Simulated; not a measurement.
CH2N2Si, SMILES `[C-]#[N+][Si]N` (lower singlet) (charge 0, multiplicity 1). This singlet lies 2.42 eV below the relaxed triplet at the level frozen-core CCSD(T)/cc-pVTZ.

Cartesian coordinates (Å):
SMILES: [C-]#[N+][Si]N
```xyz
6

C      2.5257    -0.5117    -0.0322
N      1.4837     0.0299    -0.0301
Si     0.1285     1.1810    -0.0425
N     -1.1001     0.0122     0.0211
H     -0.9647    -0.9876     0.0523
H     -2.0730     0.2763     0.0312
```
Charge 0, spin multiplicity 1.

### Question
Give the natural occupations of the active orbitals, the CASSCF energy and the corrected energy for frozen-core SC-NEVPT2@CASSCF(2e,2o)/cc-pVTZ // PBE0-D3(BJ)/def2-TZVP.

### Answer

- natural occupations: 1.95, 0.05
- CASSCF energy: -436.9637 Ha
- corrected energy: -437.5691 Ha
